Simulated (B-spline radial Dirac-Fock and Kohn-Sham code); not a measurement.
X-ray scattering factor of Po⁷⁷⁺

System: Po⁷⁷⁺, configuration 1s2 2s2 2p3.

Input file task.json (cfg lists n, l and occupation; rrms is the nuclear radius in fm):

```json
{"items": [{
  "Z": 84,
  "q": 77,
  "cfg": [[1, 0, 2], [2, 0, 2], [2, 1, 3]],
  "A": 209,
  "rrms": 5.5628,
  "do": ["scatter"],
  "s": [0.0, 0.05, 0.1, 0.15, 0.2, 0.25, 0.3, 0.35, 0.4, 0.45, 0.5, 0.6, 0.7, 0.8, 0.9, 1.0, 1.1, 1.2, 1.4, 1.6, 1.8, 2.0, 2.5, 3.0, 3.5, 4.0, 5.0, 6.0],
  "pz": [0, 0.1, 0.13, 0.18, 0.25, 0.33, 0.45, 0.6, 0.82, 1.1, 1.5, 2.0, 2.7, 3.7, 4.9, 6.7, 9.0, 12.0, 16.0, 22.0, 30.0],
  "hv_scatter": [1000, 5000, 8047.8, 10000, 17479.3, 30000, 50000, 1000000]
}]}
```

Run with: `python xray_run.py task.json out`

Calculated with an atomic code on a B-spline grid, using Dirac-Fock densities. f₀ is the Fourier transform of the spherical electron density, S the Waller-Hartree incoherent function, and s = sin θ/λ.

| s (Å⁻¹) | f₀ | S |
| --- | --- | --- |
| 0 | 7.000 | 0.000 |
| 0.05 | 7.000 | 0.001 |
| 0.1 | 6.998 | 0.002 |
| 0.15 | 6.996 | 0.005 |
| 0.2 | 6.993 | 0.009 |
| 0.25 | 6.990 | 0.014 |
| 0.3 | 6.985 | 0.020 |
| 0.35 | 6.980 | 0.027 |
| 0.4 | 6.974 | 0.035 |
| 0.45 | 6.967 | 0.045 |
| 0.5 | 6.960 | 0.055 |
| 0.6 | 6.942 | 0.079 |
| 0.7 | 6.921 | 0.108 |
| 0.8 | 6.897 | 0.140 |
| 0.9 | 6.870 | 0.176 |
| 1 | 6.840 | 0.217 |
| 1.1 | 6.807 | 0.261 |
| 1.2 | 6.771 | 0.309 |
| 1.4 | 6.692 | 0.415 |
| 1.6 | 6.601 | 0.534 |
| 1.8 | 6.501 | 0.666 |
| 2 | 6.392 | 0.807 |
| 2.5 | 6.084 | 1.198 |
| 3 | 5.739 | 1.622 |
| 3.5 | 5.368 | 2.060 |
| 4 | 4.986 | 2.493 |
| 5 | 4.234 | 3.290 |
| 6 | 3.552 | 3.947 |

f₀ starts at the number of electrons, 7. The sum of ⟨r²⟩ over the electrons is 0.02207 bohr².
